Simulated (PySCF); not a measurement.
**Two-component Hartree-Fock for Rf⁶⁸⁺ (rutherfordium, charge +68)**

Start: [Kr]. Calculated with PySCF 2.14 in an even-tempered Gaussian basis (17 s from 5.8 bohr⁻², ratio 2.6; 16 p from 7.6 bohr⁻², ratio 2.6; 11 d from 7.6 bohr⁻², ratio 2.6; 5 f from 7.8 bohr⁻², ratio 2.8): generalised Hartree-Fock with the X2C-1e Hamiltonian and a Gaussian nucleus; spin-orbit coupling (SO) screened by Boettger's factors.

```
spinor shell  electrons  ε, screened SO (eV)  weight of nominal j (screened SO)  rms radius, screened SO (bohr)
       1s1/2          2            -162148.1                              1.000                          0.0125
       2s1/2          2             -35532.6                              1.000                          0.0507
       2p1/2          2             -34548.3                              1.000                          0.0419
       3s1/2          2             -12442.2                              1.000                           0.129
       3p1/2          2             -12004.3                              1.000                           0.121
       3p3/2          4             -10216.9                              1.000                           0.142
       3d3/2          4              -9575.3                              1.000                           0.122
       3d5/2          6              -9238.0                              1.000                           0.127
       4s1/2          2              -5939.6                              1.000                           0.260
       4p1/2          2              -5732.7                              1.000                           0.254
       4p3/2          4              -5125.4                              1.000                           0.283
```

Problem. Where does 2p3/2 lie, and what is the 2p spin-orbit splitting (screened SO)?

Solution. At -27357.8 eV, 7190.6 eV above 2p1/2.

```
   quantity   screened SO
E (hartree)  -34558.96362
        M_J             0
       ⟨J²⟩         0.000
       ⟨L²⟩         0.395
       ⟨S²⟩         0.395
```

Breit and QED terms are absent; they matter most for the inner s and p1/2 levels.

Densities and radii are taken from the X2C orbitals without a picture-change correction, which distorts them close to the nucleus.

Cost: the PySCF run behind this took 18 s of wall time on one thread of Arm Neoverse V2. The host was shared with other jobs. Work shared with other runs, such as the integrals, isn't counted.
